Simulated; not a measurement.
All-electron atom: Ba in [Xe] 6s2 (the NIST ground configuration).

Calculated with a radial shooting solver on a logarithmic mesh with Libxc functionals: non-relativistic Kohn-Sham, r2SCAN, spin-polarised, spherical densities, point nucleus; meta-GGA in the generalised Kohn-Sham scheme; relativity is left out, which matters for an element this heavy.

Energy parts (eV):
total: -214596.75
kinetic: 214524.22
electron-nucleus: -508175.46
Hartree: 84274.55
exchange-correlation: -5220.06

Orbitals (lengths in bohr, moments of r in powers of bohr; r(max) is where P^2 peaks):
| orbital | occ. | eigenvalue (eV) | r(max) |
|---|---|---|---|
| 1s | 2 | -35625.03 | 0.01798 |
| 2s | 2 | -5496.705 | 0.09898 |
| 2p | 6 | -5182.711 | 0.07734 |
| 3s | 2 | -1166.128 | 0.2797 |
| 3p | 6 | -1031.599 | 0.2666 |
| 3d | 10 | -782.1398 | 0.2163 |
| 4s | 2 | -230.8723 | 0.6524 |
| 4p | 6 | -181.2646 | 0.6656 |
| 4d | 10 | -95.2463 | 0.6935 |
| 5s | 2 | -32.5310 | 1.539 |
| 5p | 6 | -19.6498 | 1.694 |
| 6s | 2 | -3.1677 | 4.396 |

The highest occupied level is 6s at -3.168 eV. Summed over all electrons, <r^2> = 103.3 bohr^2, which gives a Langevin (diamagnetic) susceptibility term of -81.8 x 10^-6 cm^3/mol. The electron density at the nucleus is 1.243e+05 e/bohr^3.

Run time: the run behind this took 0.23 s of wall time on one thread (processor not recorded).
